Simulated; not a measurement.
## Cost against result

Saddle point of C2H7BO, closed shell (C₂H₇BO ([CH3][BH][O][CH3]) → CH₃B ([BH][CH2]) + CH₄O ([CH3][OH]) (still joined by a long B–O bond); bonds formed: O2–H5; bonds broken: C4–H5; bonds weakened to dative contacts: B1–O2), PBE0-D4/def2-TZVP structure:

```xyz
11
angstrom
B -1.0147 0.0354 0.5029
O 0.0288 -0.8785 -0.1547
C 1.4023 -0.7559 0.2088
C -1.1731 1.1241 -0.4408
H -0.4978 -0.1818 -0.9466
H -1.5893 -0.4127 1.4439
H 1.4950 -0.9577 1.2779
H 1.7704 0.2505 -0.0025
H 1.9772 -1.4894 -0.3558
H -0.3308 1.5358 -1.0036
H -2.0680 1.7302 -0.5295
```

Barriers are electronic and count from the start structure reached by relaxing down the imaginary mode.

Computed with an electronic-structure code (basis: as named in each row); correlated methods freeze the cores. B3LYP uses VWN-RPA correlation. Extrapolation: Hartree–Fock as exp(−7.88 √X), correlation as X^−2.97.

Times are rough, for one single point on 4 threads of a shared host (Arm Neoverse V1).

The estimate by CCSD(T) at an estimated basis limit (MP2 extrapolated from triple and quadruple zeta, plus CCSD(T) − MP2 in triple zeta) is 78.42 kcal/mol.

```json
{"method": "HF", "basis": "STO-3G", "time (s)": "under 1", "barrier (kcal/mol)": "126.07", "method less estimate": "47.65"}
{"method": "PBE-D4", "basis": "STO-3G", "time (s)": "under 1", "barrier (kcal/mol)": "89.90", "method less estimate": "11.48"}
{"method": "SPW92", "basis": "def2-SVP", "time (s)": "under 1", "barrier (kcal/mol)": "67.77", "method less estimate": "-10.65"}
{"method": "B3LYP-D4", "basis": "6-31G", "time (s)": "under 1", "barrier (kcal/mol)": "82.20", "method less estimate": "3.78"}
{"method": "PBE-D4", "basis": "def2-SVP", "time (s)": "under 1", "barrier (kcal/mol)": "72.04", "method less estimate": "-6.37"}
{"method": "PBE0-D4", "basis": "def2-SVP", "time (s)": "under 1", "barrier (kcal/mol)": "77.19", "method less estimate": "-1.22"}
{"method": "SPW92", "basis": "def2-TZVPP", "time (s)": "under 1", "barrier (kcal/mol)": "66.98", "method less estimate": "-11.44"}
{"method": "PBE-D4", "basis": "def2-TZVPP", "time (s)": "1", "barrier (kcal/mol)": "71.28", "method less estimate": "-7.13"}
{"method": "BLYP-D4", "basis": "def2-TZVPP", "time (s)": "2", "barrier (kcal/mol)": "74.34", "method less estimate": "-4.07"}
{"method": "B3LYP-D4", "basis": "def2-TZVPP", "time (s)": "2", "barrier (kcal/mol)": "78.01", "method less estimate": "-0.41"}
{"method": "BHLYP-D4", "basis": "def2-TZVPP", "time (s)": "2", "barrier (kcal/mol)": "83.79", "method less estimate": "5.38"}
{"method": "PBE0-D4", "basis": "def2-TZVPP", "time (s)": "2", "barrier (kcal/mol)": "76.12", "method less estimate": "-2.29"}
{"method": "CAM-B3LYP-D4", "basis": "def2-TZVPP", "time (s)": "2", "barrier (kcal/mol)": "79.40", "method less estimate": "0.98"}
{"method": "CCSD(T)", "basis": "def2-SVP", "time (s)": "3", "barrier (kcal/mol)": "81.64", "method less estimate": "3.22"}
{"method": "r2SCAN0-D4", "basis": "def2-TZVPP", "time (s)": "3", "barrier (kcal/mol)": "78.45", "method less estimate": "0.03"}
{"method": "wB97M-V", "basis": "def2-SVP", "time (s)": "3", "barrier (kcal/mol)": "78.08", "method less estimate": "-0.33"}
{"method": "r2SCAN-D4", "basis": "def2-TZVPP", "time (s)": "3", "barrier (kcal/mol)": "75.44", "method less estimate": "-2.97"}
{"method": "PBE-QIDH", "basis": "def2-TZVPP", "time (s)": "3", "barrier (kcal/mol)": "78.88", "method less estimate": "0.46"}
{"method": "B2PLYP", "basis": "def2-TZVPP", "time (s)": "3", "barrier (kcal/mol)": "78.49", "method less estimate": "0.08"}
{"method": "RPA on PBE", "basis": "def2-TZVPP", "time (s)": "4", "barrier (kcal/mol)": "77.81", "method less estimate": "-0.60"}
{"method": "wB97X-V", "basis": "def2-TZVPP", "time (s)": "5", "barrier (kcal/mol)": "79.72", "method less estimate": "1.31"}
{"method": "wB97M-V", "basis": "def2-TZVPP", "time (s)": "6", "barrier (kcal/mol)": "77.47", "method less estimate": "-0.95"}
{"method": "B97M-V", "basis": "def2-TZVPP", "time (s)": "6", "barrier (kcal/mol)": "79.19", "method less estimate": "0.77"}
{"method": "MP2", "basis": "def2-QZVPP", "time (s)": "15", "barrier (kcal/mol)": "76.90", "method less estimate": "-1.51"}
{"method": "CCSD(T)", "basis": "def2-TZVPP", "time (s)": "60", "barrier (kcal/mol)": "78.53", "method less estimate": "0.11"}
```

All methods are single points on the PBE0-D4 structures.

The T1 diagnostic stays at or below 0.014.

Labels in which every atom is bracketed show which atoms are joined, not bond orders.
